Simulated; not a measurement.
Species: Po9+. Configuration: [Xe] 4f14 5d7 (the NIST ground configuration).

Calculated with a radial shooting solver on a logarithmic mesh with Libxc functionals: Dirac Kohn-Sham, Wu-Cohen GGA, spin-unpolarised, spherical densities, finite nucleus; open shells fill j = l - 1/2 first; Fermi nuclear charge, rms radius 5.5628 fm.

Energy parts (eV):
| part | energy |
|---|---|
| total | -604551.15 |
| kinetic | 709430.18 |
| electron-nucleus | -1524422.91 |
| Hartree | 221347.60 |
| exchange-correlation | -10906.02 |

Orbitals (lengths in bohr, moments of r in powers of bohr; r(max) is where P^2 peaks):
orbital  occ.  eigenvalue (eV)    r(max)  small-component weight
1s1/2       2        -93166.96  0.009481                1.03e-01
2s1/2       2        -16914.62   0.05549                2.39e-02
2p1/2       2        -16274.79   0.04041                2.40e-02
2p3/2       4        -13818.42   0.04835                2.10e-02
3s1/2       2        -4208.646    0.1562                8.09e-03
3p1/2       2        -3916.867    0.1452                8.04e-03
3p3/2       4        -3364.930    0.1612                7.15e-03
3d3/2       4        -2884.464    0.1249                7.04e-03
3d5/2       6        -2767.872    0.1293                6.81e-03
4s1/2       2        -1083.151    0.3501                2.82e-03
4p1/2       2        -955.2444    0.3471                2.72e-03
4p3/2       4        -818.1097    0.3792                2.38e-03
4d3/2       4        -609.4195    0.3694                2.18e-03
4d5/2       6        -583.7990    0.3791                2.09e-03
4f5/2       6        -312.2434    0.3320                1.74e-03
4f7/2       8        -306.2241    0.3364                1.70e-03
5s1/2       2        -303.7715    0.7502                8.15e-04
5p1/2       2        -257.8083    0.7807                7.35e-04
5p3/2       4        -229.0326    0.8521                6.34e-04
5d3/2       4        -161.3862    0.9495                4.81e-04
5d5/2       3        -157.1525    0.9735                4.62e-04

The highest occupied level is 5d5/2 at -157.15 eV. The electron density at the nucleus is 3.213e+06 e/bohr^3.

The calculation behind this took 0.12 s (wall time) on one thread (processor not recorded).
